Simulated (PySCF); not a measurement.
Cost against size for one kind of job: PySCF 2.14.0, density-fitted response routines, TDDFT CAM-B3LYP/def2-SVPD, vertical, gas phase, core orbitals frozen in the response; work: 8 singlets by full TDDFT, 3 Tamm–Dancoff triplets, polarisability. Hardware: Arm Neoverse N1, one thread (shared host). The host was shared with other jobs, so the times are rough. Peak memory is the resident size of the whole Python process, interpreter and libraries included.

```csv
species (SMILES),atoms,electrons,basis functions,SCF cycles,wall time,peak memory
CN([SiH3])[SiH2][SiH3],16,66,200,12,63 s,0.92 GiB
Br[Si@@H]1[SiH2]OC12CC2,14,96,228,11,?,?
C=C/C=C(\C)S[SiH2]Cl,17,86,250,12,2.2 min,1.1 GiB
C=C/C=C(/C)S[SiH2]Cl,17,86,250,13,2.3 min,1.1 GiB
C[C@@H]1CC=C(Cl)S[SiH2]1,17,86,250,13,2.3 min,1.2 GiB
```

**Question.** Estimate the withheld figures.

**Answer.** `Br[Si@@H]1[SiH2]OC12CC2`: 1.8 min, 1.1 GiB.
